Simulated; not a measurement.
Input:

Input:
```yaml
crystal:
  periodic: [false, false, false]
  atoms:
    - {symbol: F, position_ang: [-1.24266727, 0.45784557, -0.84355110]}
    - {symbol: C, position_ang: [-0.34057539, 0.08116397, 0.06912834]}
    - {symbol: F, position_ang: [-1.01240281, -0.28696499, 1.16538175]}
    - {symbol: C, position_ang: [0.91024792, 0.91430640, 0.23464563]}
    - {symbol: C, position_ang: [1.56088113, -0.14473149, -0.23256775]}
    - {symbol: O, position_ang: [0.47768892, -1.01079204, -0.42950334]}
    - {symbol: H, position_ang: [1.12676465, 1.90769370, 0.57812612]}
    - {symbol: H, position_ang: [2.56403278, -0.46371582, -0.46581252]}
basis:
  gaussian:
    orbitals: aug-cc-pVQZ
hamiltonian:
  xc: hf
total_charge: 1
magnetization: {spin_polarized: true, initial_magnetization: 1}
```

Q: Which total energy does the run end on?

A: -388.27850 Eh (HF/aug-cc-pVQZ). The basis has 572 functions.

This state (charge 1, doublet) is run at the relaxed geometry of the species with charge 0 and multiplicity 1.
